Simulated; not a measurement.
Start from `C#C[SiH2]S[SiH3]` and change one atom or group to get `C#C[SiH2]S`.

PBE0-D4/def2-TZVP geometries, multiplicity 1. Each molecule was computed in one conformer, which needn't be the lowest.

```
                                          property  `C#C[SiH2]S[SiH3]`
  size of the dipole moment (B3LYP/def2-TZVPP) / D                1.39
             HOMO energy (ωB97M-V/def2-TZVPP) / eV               -9.72
             LUMO energy (ωB97M-V/def2-TZVPP) / eV                1.16
                LUMO energy (PBE0/def2-TZVPP) / eV               -0.74
               HOMO energy (B3LYP/def2-TZVPP) / eV               -7.31
size of the dipole moment (ωB97M-V/def2-TZVPP) / D                1.43
```

**Question.** Give the same properties after the change, and the shifts. (Estimate.)

**Answer.** The calculation gave: 
```json
{"property": "size of the dipole moment (B3LYP/def2-TZVPP) / D", "`C#C[SiH2]S`": "0.73", "shift": "-0.66"}
{"property": "HOMO energy (ωB97M-V/def2-TZVPP) / eV", "`C#C[SiH2]S`": "-9.73", "shift": "-0.01"}
{"property": "LUMO energy (ωB97M-V/def2-TZVPP) / eV", "`C#C[SiH2]S`": "1.34", "shift": "0.18"}
{"property": "LUMO energy (PBE0/def2-TZVPP) / eV", "`C#C[SiH2]S`": "-0.58", "shift": "0.16"}
{"property": "HOMO energy (B3LYP/def2-TZVPP) / eV", "`C#C[SiH2]S`": "-7.28", "shift": "0.03"}
{"property": "size of the dipole moment (ωB97M-V/def2-TZVPP) / D", "`C#C[SiH2]S`": "0.72", "shift": "-0.71"}
```

Dipoles are sizes alone; their direction can turn.

B3LYP here is the variant with VWN-RPA as its local correlation; programs differ in this.

Positive LUMOs are unbound, so they and the gaps depend on the basis.

Wall times of runs on species here (8 to 11 atoms): PBE0-D4/def2-TZVPP single point (2 runs), 3.2 to 3.3 s each on 2 to 4 threads; B97M-V/def2-TZVPP single point, 12 s on 2 threads; wB97M-V/def2-TZVPP single point (2 runs), 12 to 13 s each on 2 to 4 threads; PBE0-D4/def2-TZVP relaxation (2 runs), 22 to 37 s each on 2 to 4 threads; PBE0-D4/def2-TZVP vibrational analysis, 2 min on 2 threads. They ran on Arm Neoverse V1 or Arm Neoverse V2. The hosts were shared, so the times are rough. The program was a development build.
